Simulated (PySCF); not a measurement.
Cartesian coordinates in Å; atom numbers follow the order of the lines, from 1:
```xyz
15

Zr    0.760   -0.392    0.276
O     1.174   -0.670    2.140
H     1.405   -0.815    3.055
O     2.192   -1.068   -0.827
H     2.897   -1.393   -1.382
O     0.524    1.494   -0.046
C     0.331    2.846   -0.230
H     0.269    3.379    0.737
H    -0.606    3.047   -0.782
H     1.160    3.296   -0.806
O    -0.885   -1.298   -0.168
C    -2.057   -1.977   -0.424
H    -2.451   -2.460    0.489
H    -1.905   -2.769   -1.181
H    -2.841   -1.297   -0.806
```

Geometry: PBE0-D3(BJ)/def2-SVP; GIAO absolute shieldings from PySCF, gas phase, scalar relativity only through the core potential, averaged over equivalent atoms.

At PBE0/pcSseg-1 (def2-TZVP on Zr) (182 basis functions, 80 s wall time on 1 thread of an AMD EPYC, shared host):
| atoms | σ (ppm) |
| --- | --- |
| O6/O11 | 163.0 |
| O2/O4 | 166.7 |
| H8/H9/H10/H13/H14/H15 | 27.28 |
| H3/H5 | 29.40 |
| C7/C12 | 123.1 |

Question: Predict the values at KT2/pcSseg-1 (def2-TZVP on Zr) on the same geometry.

Answer: 
| atoms | σ at KT2/pcSseg-1 (def2-TZVP on Zr) | change |
| --- | --- | --- |
| O6/O11 | 143.1 | -19.9 |
| O2/O4 | 152.3 | -14.4 |
| H8/H9/H10/H13/H14/H15 | 27.00 | -0.28 |
| H3/H5 | 28.96 | -0.44 |
| C7/C12 | 119.6 | -3.5 |

The largest change is at O6/O11 (oxygen bonded to C, Zr). Cost: 182 basis functions, 80 s wall time on 1 thread of an AMD EPYC, shared host.

Zr is described by an effective core potential, so it has no shielding of its own here; spin–orbit effects on the atoms bonded to it, which can be large, are absent, and the values of these neighbours are rough.
